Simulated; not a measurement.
A made-up structure of C2H3SSi (charge -1), closed shell:

C1  (-0.353, -1.771, -0.460)
C2  (-0.190, -0.260, 0.086)
Si3  (0.278, 1.124, 0.231)
S4  (-0.889, -3.475, -0.683)
H5  (0.066, 1.916, -0.928)
H6  (-0.402, 1.787, 1.286)
H7  (1.661, 1.222, 0.538)
(Å)

It is relaxed with PBE-D4/def2-SVPD and then PBE0-D4/def2-TZVPD. Atoms count as bonded within 1.22 times the sum of their covalent radii (H–H: 0.88 Å). The end point is not checked to be a true minimum.

Problem. Does its bonding change? (Judge from chemistry; the calculation decides.)

Solution. Computed: No: no bond forms or breaks.

Where it ends: The first stage lowers the energy by 5.59 eV in 7 steps. It ends as C₂H₃SSi ([SiH3][C][C][S]), total charge -1:
| atom | x (Å) | y (Å) | z (Å) |
| --- | --- | --- | --- |
| C1 | -0.4576 | -1.7511 | -0.3338 |
| C2 | -0.1477 | -0.5719 | -0.1110 |
| Si3 | 0.2942 | 1.1016 | 0.2029 |
| S4 | -0.8652 | -3.3023 | -0.6268 |
| H5 | 0.0745 | 2.0267 | -0.9616 |
| H6 | -0.4655 | 1.7396 | 1.3325 |
| H7 | 1.7389 | 1.3003 | 0.5680 |

Labels in which every atom is bracketed show which atoms are joined, not bond orders.

For scale, one of the runs: PBE0-D4/def2-TZVPD relaxation, 190 basis functions, launched by `dft run in.yaml --threads 2 --pin off --events-out ev --progress --plain --max-ram 4352MiB`. Hardware: 2 CPU threads of an Arm Neoverse V1, shared host. Wall time about 34 s.
